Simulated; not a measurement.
CH₆ClFSi₂ (`F[SiH2]C[SiH2]Cl`). Total charge 0; spin multiplicity 1.

```xyz
11

F     0.621   -2.781    0.744
Si    0.672   -1.187    0.901
C    -0.307   -0.411   -0.473
Si   -0.386    1.447   -0.470
Cl   -1.512    2.096   -2.066
H     2.096   -0.778    0.841
H     0.094   -0.851    2.225
H    -1.333   -0.794   -0.428
H     0.121   -0.732   -1.429
H     0.965    2.040   -0.610
H    -1.033    1.952    0.764
```

Problem. List the harmonic frequencies (cm⁻¹, unscaled) at PBE0-D4/def2-TZVP. (Best estimate.)

Solution. The calculation gave: 29, 59, 92, 195, 243, 460, 529, 549, 679, 684, 736, 781, 838, 839, 868, 925, 950, 971, 1021, 1068, 1387, 2236, 2241, 2244, 2249, 3051, 3110.

Problem. Is this a minimum?

Solution. Yes, all 27 modes are real.

Problem. Give the ideal-gas thermochemistry at 298.15 K and 1 bar (rigid rotor, harmonic oscillator; point group Cs, symmetry number 1).

Solution. Zero-point energy 173.7 kJ/mol; H(298) − E = 196.7 kJ/mol; entropy 381.0 J/(mol·K), of which translation 169.4, rotation 119.2, vibration 92.4; G(298) − E = 83.1 kJ/mol. Modes under 100 cm⁻¹ are hindered rotations or soft bends, so the harmonic entropy is rough.

Problem. And at 400, 500, 600, 800 and 1000 K?

Solution. 
```
T (K)  H − E (kJ/mol)  S (J/mol/K)  G − E (kJ/mol)
  400           210.0        419.2            42.3
  500           225.2        453.1            -1.4
  600           242.1        483.8           -48.2
  800           279.4        537.4          -150.5
 1000           320.3        583.0          -262.7
```

Wall times of runs on this molecule (11 atoms): PBE0-D4/def2-TZVP relaxation, 18 s; PBE0-D4/def2-TZVP vibrational analysis, 2.2 min. They ran on 4 threads of Arm Neoverse V2. The hosts were shared, so the times are rough. The program was a development build.
